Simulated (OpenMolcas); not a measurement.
Cm6+ among 6 point charges of -2 e arranged as an octahedron (Oh).

```yaml
Program: OpenMolcas 26.06
Method: CASSCF
Basis: ANO-RCC-VDZP [8s7p5d3f1g]
Scalar_Hamiltonian: DKH2, point nucleus
Active_space: 4 electrons in 7 orbitals (5f)
State_averaging: 2S+1 = 5 even, 35 roots; 2S+1 = 3 even, 126 roots kept (CI in the orbitals of an earlier block, 102 in the spin-orbit step); 2S+1 = 1 even, 75 roots kept (CI in the orbitals of an earlier block, 31 in the spin-orbit step)
Spin-orbit_coupling: state interaction with AMFI integrals over the reference wave functions
```

All point charges move together. At R = 2.69 Å the width of the lowest J multiplet is 298 cm-1, and at R = 2.9 Å it is 206 cm-1.

Problem. A third run gives 127 cm-1. What distance was it run at?

Solution. With a power law R^-n the two known points give n = -ln(206 / 298) / ln(2.9 / 2.69) = 4.91. Then R = 2.69 × (298 / 127)^(1/4.91) = 3.200 Å. The run was at 3.2 Å, so the estimate is off by 0 Å.

High states are left out of the spin-orbit mixing, so the order of close 5f levels may be wrong. This is an electrostatic model: the charges have no orbitals. No measured value stands beside these numbers.

Cost: 3 timed runs behind this needed 58 to 65 s of wall time each, on one thread of Arm Neoverse V2 or Intel Xeon 6975P-C (Granite Rapids). Launch command: `OMP_NUM_THREADS=1 MOLCAS_MEM=2252 MOLCAS_PROJECT=a pymolcas a.inp > a.log`. The hosts were shared with other jobs.
